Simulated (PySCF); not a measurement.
Structure problem from calculated spectra and properties.

Elements present: C, F, H and Si. Monoisotopic mass: 142.0614 u.

| Item | Value |
| --- | --- |
| NMR, other nuclei | isotropic shieldings of nuclei other than C and H, by class: 413 (1 F), 360 (1 Si) ppm [GIAO PBE0/pcSseg-1] |
| Polarisability | 109.6 au [B3LYP/def2-SVPD] |
| Rotational structure | rotational constants A, B, C: 1.563, 1.234, 0.740 GHz [PBE0-D3(BJ)/def2-SVP] |
| UV, first state | lowest singlet excitation: 4.17 eV (297 nm, f = 0.081) [TDDFT B3LYP/def2-SVPD] |
| Triplet | lowest triplet excitation (Tamm–Dancoff): 2.59 eV [TDA B3LYP/def2-SVPD] |
| 13C NMR | chemical shifts (computed TMS as zero) by class: 156.0 (1 C), 154.5 (1 C), 144.2 (1 C), 137.4 (1 C), 86.7 (1 C), 11.3 (1 C), 6.7 (1 C) ppm [GIAO PBE0/pcSseg-1] |
| Dipole | 1.40 D [B3LYP/def2-SVPD] |
| 1H NMR | chemical shifts (computed TMS as zero) by class: 7.07 (1 H), 6.57 (1 H), 6.48 (1 H), 5.45 (1 H), 5.34 (1 H), 4.69 (1 H), 1.18 (3 H), 1.17 (1 H), 0.58 (1 H) ppm [GIAO PBE0/pcSseg-1] |
| Valence photoelectron | vertical ionisation energy: 8.42 eV [ΔSCF B3LYP/def2-SVPD] |

Gas-phase values; electronic properties from PySCF, density fitting. Levels stand in brackets. One conformer (not necessarily the lowest) at the PBE0-D3(BJ)/def2-SVP geometry, without solvent, vibrations or thermal averaging. Each NMR value is the plain mean over a class of atoms that symmetry, rotation or inversion makes alike.

Q: Which formula fits the mass and the elements?

A: C7H11FSi (calculated 142.0614). No other formula that holds each of these elements comes within 0.0003 u with a fitting electron parity and a possible valence count.

Q: What is the compound? Reason from the data.

A: Numbering: `[CH3:1][CH2:2][Si@H:3]1[CH:4]=[CH:5][CH:6]=[C:7]1[CH2:8][F:9]`. Its formula, C7H11FSi, gives 3 degrees of unsaturation: 1 ring and 2 π bonds in the structure found. 7 carbons fall into 7 classes; from least to most shielded: alkene CH carbon [C5] (156.0 ppm), fully substituted alkene carbon [C7] (154.5 ppm), alkene CH carbon [C6] (144.2 ppm), alkene CH carbon [C4] (137.4 ppm), sp3 C–F carbon [C8] (86.7 ppm), methyl carbon [C1] (11.3 ppm), chain sp3 carbon bound to silicon [C2] (6.7 ppm). Hydrogen classes from least to most shielded: 1 H on an alkene CH carbon, C5 (7.07 ppm), 1 H on an alkene CH carbon, C6 (6.57 ppm), 1 H on an alkene CH carbon, C4 (6.48 ppm), 1 H on an sp3 C–F carbon, C8 (5.45 ppm), 1 H on an sp3 C–F carbon, C8 (5.34 ppm), 1 H on an SiH silicon, Si3 (4.69 ppm), 3 H on a methyl carbon, C1 (1.18 ppm), 1 H on an sp3 carbon bound to silicon, C2 (1.17 ppm), 1 H on an sp3 carbon bound to silicon, C2 (0.58 ppm). The other shieldings belong to: 413 ppm, alkyl fluorine [F9]; 360 ppm, SiH silicon [Si3]. S1 is mainly HOMO→LUMO (weight 0.98); the largest Löwdin shares of the orbital it empties are 0.25 on an alkene CH carbon, 0.23 on the fully substituted alkene carbon and 0.17 on each of 2 atoms of one kind (alkene CH carbon), of the orbital it fills 0.19 on the fully substituted alkene carbon, 0.18 on each of 2 atoms of one kind (alkene CH carbon) and 0.17 on an alkene CH carbon. The optimised geometry has point group C1 and is an asymmetric top. Structure: `CC[Si@H]1C=CC=C1CF`. Computed isomers that give other values at the same levels: `C#CC[C@@H](C)[Si@@H]1C[C@@H]1F` (13C chemical shifts (computed TMS as zero) by class: 86.6 (1 C), 77.3 (1 C), 74.7 (1 C), 25.9 (1 C), 19.7 (1 C), 17.5 (1 C), 6.6 (1 C) ppm); `C#CC[C@@H](C)[Si@@H]1C[C@H]1F` (13C chemical shifts (computed TMS as zero) by class: 85.2 (1 C), 78.5 (1 C), 73.1 (1 C), 24.9 (1 C), 16.1 (1 C), 15.5 (1 C), 4.6 (1 C) ppm); `C#CC[C@@H](C)[Si@H]1C[C@@H]1F` (13C chemical shifts (computed TMS as zero) by class: 85.9 (1 C), 78.0 (1 C), 74.5 (1 C), 25.7 (1 C), 21.5 (1 C), 20.1 (1 C), 8.6 (1 C) ppm). The assignments are read from this structure; whether some other isomer fits the data as well wasn't checked. The mirror image fits equally.

The values belong to the conformer `[CH3:1][CH2:2][Si@H:3]1[CH:4]=[CH:5][CH:6]=[C:7]1[CH2:8][F:9]`: C1–C2–Si3–C4 71°, C6–C7–C8–F9 153°.

Wall time of the runs with 20 atoms in the input: PBE0/pcSseg-1 NMR shielding (4 runs), 75 to 96 s each; TDDFT B3LYP/def2-SVPD, 6.1 min; PBE0-D3(BJ)/def2-SVP geometry optimisation, 7.1 min. They ran on one thread of Arm Neoverse N1. The times give a sense of scale, and aren't a controlled comparison. The hosts were shared with other jobs, which can slow a run.
